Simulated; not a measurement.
Spin states of silicon monosulfide, started from a rough parent molecule geometry. Each multiplicity (1, 3) was relaxed separately from this start (or a copy with other small noise):

```xyz
2

Si     1.0138    -0.0071     0.0044
S     -1.0138     0.0071    -0.0044
```

Charge 0. Energies are electronic, without zero-point terms. Runs at multiplicity 5 are not shown (unconverged, doubtful or too high), so this orders the listed states alone. The multiplicity alone is fixed; the spatial state is the one that the search reached.

**Question.** Which multiplicity is lowest with B3LYP (VWN5)/def2-TZVP (unrestricted), and by how much?

**Answer.** Singlet < triplet. The singlet lies lowest; the triplet follows 68.2 kcal/mol above it.

| state | ΔE (kcal/mol) | <S²> | point group | bonding | Hessian |
|---|---|---|---|---|---|
| singlet | 0.0 | 0.00 | C∞v | same bonds | minimum |
| triplet | 68.2 | 2.01 | C∞v | same bonds | minimum |

- singlet: Bonds (Å): Si1–S2 1.939.
- triplet: Bond lengths (Å): Si1–S2 2.193.
